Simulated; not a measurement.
`N[BH][Al]1[CH2][O]1` + NH₃ → `[NH2][Al]1[CH2][O]1` + `BN` at 700 K and 1 bar (cleavage of the Al–B bond).

Computed with an electronic-structure code on PBE0-D4/def2-TZVP structures; ΔE is electronic, products minus reactants. CCSD(T)/CBS is the MP2 limit (def2-TZVPP, def2-QZVPP) plus CCSD(T) − MP2 in def2-TZVPP, frozen cores. This one scheme is used for every species. One conformer a species, not always the lowest.

| species | CCSD(T)/CBS energy (Eh) | H − E (kJ/mol) | S (J/(mol·K)) |
| --- | --- | --- | --- |
| `N[BH][Al]1[CH2][O]1` | -437.74917 | 259.1 | 461.7 |
| NH₃ | -56.50880 | 116.9 | 226.5 |
| `[NH2][Al]1[CH2][O]1` | -412.35914 | 206.1 | 394.3 |
| `BN` | -81.93499 | 163.7 | 282.2 |

H − E and S are ideal-gas, rigid-rotor, harmonic terms from PBE0-D4/def2-TZVP, for one conformer and one mirror image of each species. 1 Eh = 2625.50 kJ/mol, R = 8.31446 J/(mol·K).

**Question.** By hand: ΔE, ΔH, ΔS and ΔG.

**Answer.** ΔE = (-412.35914) + (-81.93499) − (-437.74917) − (-56.50880) = -0.03616 Eh = -94.9 kJ/mol. Δ(H − E) = 206.1 + 163.7 − 259.1 − 116.9 = -6.2, so ΔH = -101.1 kJ/mol. ΔS = 394.3 + 282.2 − 461.7 − 226.5 = -11.7 J/(mol·K). ΔG = -101.1 − 700 × (-11.7)/1000 = -92.9 kJ/mol.

**Question.** By hand: the equilibrium constant, and the temperature at which ΔG would vanish if ΔH and ΔS stayed fixed.

**Answer.** log₁₀ K = −ΔG/(RT ln 10) = 6.9. ΔG = 0 at ΔH/ΔS = 8641 K, far beyond where these terms or the molecules hold.

The number of gas molecules stays the same, so ΔS is small and ΔH decides. A doubt of 5 kJ/mol in ΔE shifts log₁₀ K by 0.4 here. Other conformers and mirror images would add mixing entropy, several J/(mol·K) or more a flexible species. Modes under 60 cm⁻¹, often nearly free rotors, make the harmonic entropy too high. These are equilibria of isolated gas molecules and say nothing of rates. Largest T1 diagnostic: 0.017 (customary marks: 0.02 for closed shells, 0.045 for open ones).

Wall times of runs on species here (4 to 10 atoms): PBE0-D4/def2-TZVPP single point (4 runs), 0.46 to 4.6 s each; CCSD(T)/def2-QZVPP single point (2 runs), 10 to 18 s each; PBE0-D4/def2-TZVP relaxation (4 runs), 2.4 s to 1.8 min each; MP2/def2-QZVPP single point (2 runs), 16 to 37 s each; CCSD(T)/def2-TZVPP single point (4 runs), 1.6 s to 12 min each; PBE0-D4/def2-TZVP vibrational analysis (4 runs), 7.5 s to 3.8 min each. They ran on 2 threads of AMD EPYC 7R13 or Arm Neoverse V1 (where recorded). Some hosts were shared with other jobs. The program was a development build.
